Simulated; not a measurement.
Reaction (redistribution): `[CH3][AlH][SnH2][SiH3]` + `[SiH3]N[SiH3]` → `[SiH3][SnH3]` + `[CH3][AlH][N]([SiH3])[SiH3]`

Computed with an electronic-structure code on PBE0-D4/def2-TZVP structures; ΔE is electronic, products minus reactants. CCSD(T)/CBS is the MP2 limit (def2-TZVPP, def2-QZVPP) plus CCSD(T) − MP2 in def2-TZVPP, frozen cores. This one scheme is used for every species. Functionals use def2-TZVPP. B3LYP here is the variant with VWN-RPA as its local correlation; programs differ in this. Elements past krypton have def2 core potentials. For Sn outer-core shells are correlated without core-valence functions, which leaves a few kJ/mol of doubt a bond. Each species was taken in one conformer, which may not be the lowest.

`[CH3][AlH][SnH2][SiH3]`:

```xyz
13

C    -1.497   -1.869   -0.759
Al    0.082   -1.850    0.387
Sn    1.358    0.426    0.922
Si    0.298    2.463   -0.225
H    -2.350   -2.300   -0.223
H    -1.787   -0.881   -1.122
H    -1.324   -2.513   -1.629
H     0.617   -3.214    1.008
H     3.003    0.367    0.438
H     1.398    0.753    2.606
H     0.295    2.274   -1.702
H     1.022    3.727    0.082
H    -1.116    2.616    0.216
```

`[SiH3]N[SiH3]`:

```xyz
10

Si    0.200    0.330   -1.513
N    -0.281    0.552    0.130
Si   -0.108   -0.526    1.466
H     0.595   -1.091   -1.671
H     1.350    1.197   -1.894
H    -0.918    0.651   -2.442
H    -0.667    1.460    0.351
H     0.328   -1.837    0.924
H    -1.397   -0.684    2.193
H     0.900   -0.053    2.456
```

`[SiH3][SnH3]`:

Z-matrix (Å, degrees):
```
Si
Sn 1 2.560
H 1 1.487 2 110.2
H 1 1.487 2 110.2 3 -120.0
H 1 1.487 2 110.2 3 120.0
H 2 1.708 1 110.8 3 179.5
H 2 1.708 1 110.8 3 -60.5
H 2 1.708 1 110.7 3 59.5
```

`[CH3][AlH][N]([SiH3])[SiH3]`:

Cartesian coordinates in Å:
```
C 0.127 -1.913 -1.736
Al -0.971 -0.569 -0.856
N -0.189 0.480 0.382
Si 1.481 0.245 0.792
Si -1.042 1.750 1.196
H 1.126 -1.540 -1.981
H -0.336 -2.269 -2.660
H 0.267 -2.784 -1.087
H -2.511 -0.335 -1.138
H 1.791 1.010 2.031
H 2.391 0.717 -0.287
H 1.774 -1.194 1.033
H -1.163 1.481 2.656
H -0.339 3.054 1.039
H -2.405 1.867 0.614
```

(1) Is it downhill or uphill in electronic energy at CCSD(T)/CBS, and by how much? (Estimate.)

(2) What do these levels give: ωB97M-V, B2PLYP, B3LYP, MP2/def2-TZVPP, MP2/def2-QZVPP, MP2/CBS(def2)? (An estimate is asked.)

Largest T1 diagnostic among the species: 0.013.

Answers

(1) Computed: Downhill: ΔE = -14.2 kcal/mol.

(2) Computed: ωB97M-V -15.8, B2PLYP -14.3, B3LYP -12.7, MP2/def2-TZVPP -15.8, MP2/def2-QZVPP -15.1, MP2/CBS(def2) -14.4 kcal/mol.

The D4 term adds −2.2 kcal/mol with B3LYP and −1.2 kcal/mol with PBE0; it sums over pairs of atoms, weighted by their polarisabilities, and B3LYP, whose exchange is more repulsive, gets the larger term. In def2-TZVPP, CCSD(T) changes the Hartree–Fock value by −1.5 kcal/mol (the triples alone add −0.4 kcal/mol) and MP2 changes it by −1.7 kcal/mol.

Wall-clock times of runs on species here (8 to 15 atoms): PBE0-D4/def2-TZVPP single point (4 runs), 2 to 4.6 s each on 2 to 4 threads, plus one NVIDIA H100 GPU for one of the runs; B97M-V/def2-TZVPP single point (2 runs), 11 to 14 s each on 2 threads; CCSD(T)/def2-QZVPP single point, 17 s on one NVIDIA H100 GPU, with 2 threads; MP2/def2-QZVPP single point (3 runs), 4.7 to 43 s each on 2 to 4 threads, plus one NVIDIA H100 GPU for one of the runs; PBE0-D4/def2-TZVP relaxation (4 runs), 21 to 63 s each on 2 to 4 threads, plus one NVIDIA H100 GPU for one of the runs; PBE0-D4/def2-TZVP vibrational analysis (2 runs), 2.1 to 2.8 min each on 2 threads. They ran on AMD EPYC 7R13 or Arm Neoverse V1 (where recorded). Some hosts and some GPUs were shared with other jobs. The program was a development build.
